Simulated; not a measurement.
Species: Co III. Configuration: [Ne] 3s1.5 3p6 3d7.5 (fractional occupations, a model configuration). All-electron calculation, Dirac Kohn-Sham, PBE, spin-unpolarised, spherical densities, point nucleus; open shells fill j = l - 1/2 first. Program: a radial shooting solver on a logarithmic mesh with Libxc functionals.

Normalised radial functions P(r) = r R(r) (large component), r in bohr:

```
   r/bohr * 2p1/2, o 3d3/2 (the largest magnitude, 2.04, reaches the edge; | marks zero, & curves that meet)
 0.002365 &
  0.00303 &
 0.003852 &
 0.004897 &
 0.006275 o*
 0.007978 o*
  0.01014 o *
    0.013 o  *
  0.01652 o   *
    0.021 o     *
   0.0267 o       *
  0.03421 o           *
  0.04349 o                 *
  0.05529 |o                      *
  0.07085 |o                              *
  0.09007 | o                                      *
   0.1145 |  o                                             *
   0.1467 |    o                                                *
   0.1865 |       o                                              *
   0.2371 |           o                                     *
   0.3039 |               o                      *
   0.3863 |                    o    *
   0.4911 |             *         o
   0.6293 |     *                   o
      0.8 | *                       o
    1.017 *                      o
    1.303 *                 o
    1.657 *            o
    2.106 *       o
    2.699 *    o
    3.431 * o
```

2p1/2: eigenvalue -799.72 eV, 0 radial nodes, <r> = 0.223 bohr, 90 % of the charge inside 0.365 bohr. 3d3/2: eigenvalue -27.723 eV, 0 radial nodes, <r> = 1.01 bohr, 90 % of the charge inside 1.74 bohr.

Run time: the run behind this took 0.08 s (wall time) on one thread of Arm Neoverse V2. The host was shared with other jobs, which can slow a run.
